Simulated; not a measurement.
C9H12MoO3⁺, that is fac-Mo(C2H4)3(CO)3 with one electron fewer, relaxed as a doublet with UKS PBE-D4/def2-SVP, starting from the PBE-D4/def2-SVP geometry of the neutral singlet. Force threshold 0.03 eV/Å.

In the def2 sets Mo takes a core potential; there is no spin–orbit coupling. The name describes the singlet; other states may take another shape.

Start:

```xyz
25

Mo    0.096    0.261    0.433
C    -1.108   -1.794    0.030
C    -0.198   -2.116    1.030
H    -2.158   -1.585    0.287
H    -0.911   -2.077   -1.015
H     0.742   -2.640    0.800
H    -0.506   -2.147    2.087
C     0.616    2.172    0.588
O     0.912    3.292    0.726
C    -1.073    0.880   -1.588
C    -1.964    1.184   -0.566
H    -0.473    1.678   -2.052
H    -1.194   -0.041   -2.179
H    -2.793    0.507   -0.311
H    -2.068    2.215   -0.194
C     1.497   -0.137    1.783
O     2.313   -0.329    2.595
C     1.567   -0.745   -1.198
C     2.025    0.561   -1.078
H     2.087   -1.562   -0.673
H     0.938   -1.041   -2.051
H     1.756    1.330   -1.818
H     2.894    0.800   -0.446
C    -1.151    0.569    1.948
O    -1.847    0.764    2.864
```

Problem. Estimate the energy that the relaxation releases and the steps that it takes.

Solution. 35.3 kJ/mol, in 8 steps; 5.2 min on 4 threads of Intel Xeon on a shared host. No frequencies were taken in this run, so the end may be a saddle point.

Problem. Does the start keep its bonding and symmetry?

Solution. By distances, no bond broke or formed. The bond that changes most is Mo1–C16, from 1.99 to 2.03 Å (atoms count from 1). Point group C3 at the start, C3 at the end, both within 0.05 Å.

Problem. Predict the relaxed structure.

Solution. 
```xyz
25

Mo    0.085    0.231    0.384
C    -1.303   -1.736    0.230
C    -0.198   -2.190    0.935
H    -2.267   -1.573    0.738
H    -1.353   -1.853   -0.868
H     0.635   -2.706    0.436
H    -0.251   -2.309    2.030
C     0.645    2.177    0.531
O     0.935    3.287    0.650
C    -0.976    1.147   -1.580
C    -2.009    1.118   -0.654
H    -0.505    2.100   -1.868
H    -0.833    0.309   -2.286
H    -2.730    0.288   -0.619
H    -2.310    2.041   -0.132
C     1.500   -0.202    1.774
O     2.313   -0.404    2.566
C     1.756   -0.826   -0.999
C     2.005    0.525   -1.191
H     2.434   -1.443   -0.389
H     1.104   -1.381   -1.700
H     1.597    1.071   -2.054
H     2.837    1.015   -0.660
C    -1.207    0.566    1.913
O    -1.907    0.748    2.811
```
Bond lengths: 9 × C–Mo 2.03 to 2.50 Å; 3 × C–C 1.39 Å; 3 × C–O 1.15 Å; 12 × C–H 1.10 to 1.11 Å.
